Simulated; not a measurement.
Correlation energies from several functionals, in hartree. Species: Ag+ [Kr] 4d10; Pb3+ [Xe] 4f14 5d10 6s1; S4+ [Ne] 3s2. Calculated with a radial shooting solver on a logarithmic mesh with Libxc functionals: non-relativistic Kohn-Sham, exchange-only B88, spin-polarised, spherical densities, point nucleus. Every spin shell is full or empty, so the densities are truly spherical. Functionals are evaluated on that one density, not self-consistently.

\begin{tabular}{lrrr}
functional & Ag+ & Pb3+ & S4+ \\ \hline
PW92 & -4.4092 & -8.4077 & -1.0298 \\
VWN5 & -4.4287 & -8.4421 & -1.0348 \\
Chachiyo & -4.3500 & -8.3181 & -1.0128 \\
LYP & -2.3437 & -4.3565 & -0.52081 \\
P86 & -2.7759 & -5.5521 & -0.51878 \\
PW91 & -2.6510 & -5.3099 & -0.50096 \\
TPSS & -2.4558 & -4.9444 & -0.45255 \\
SCAN & -2.4487 & -4.9662 & -0.45502 \\
\end{tabular}

Time and hardware: 3 timed runs behind this took 0.17 to 0.43 s of wall time each, on one thread (processor not recorded).
